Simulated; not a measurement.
H$_{2}$P, charge +1, singlet, geometry from GFN2-xTB (a state made from the parent by changing its charge); MP2/aug-cc-pVDZ.

The input:
Input:
```yaml
crystal:
  periodic: [false, false, false]
  atoms:
    - {symbol: P, position_ang: [0.00298876, -0.00086836, 0.11361593]}
    - {symbol: H, position_ang: [-0.02221062, 1.04462925, -0.84419066]}
    - {symbol: H, position_ang: [-0.02262082, -1.03160389, -0.86004835]}
basis:
  gaussian:
    orbitals: aug-cc-pVDZ
total_charge: 1
magnetization: {spin_polarized: false}
correlation: {method: mp2}
```

Problem. What does the program print? Leave out banner, timings and long lists.

Solution. 
```
Functional definition: HF
446 factors; integrals over basis functions are off by at most 1.1e-3 eV
mean field evaluation 1: about -9293.2745 eV, gradient 7.2e0 eV
mean field evaluation 2: about -9293.2743 eV, gradient 7.2e0 eV
mean field evaluation 4: about -9293.5408 eV, gradient 3.2e-1 eV
mean field evaluation 8: about -9293.5418 eV, gradient 2.8e-5 eV
mean field -9293.54181412 eV, -341.5313622802 hartree, gradient 1.2e-6 eV, S^2 0.000000; 0 other end points of the search recorded, 0 dependent functions left out; unrestricted orbitals would lower it
5 core orbitals not correlated
reference -9293.54181412 eV, -341.5313622802 hartree; 3, 3 occupied and 37, 37 virtual orbitals, 446 factors
second order -2.70109524 eV of doubles, -0.00000000 eV of singles
Total energy: -9296.24290937 eV, -341.6306256995 hartree
```
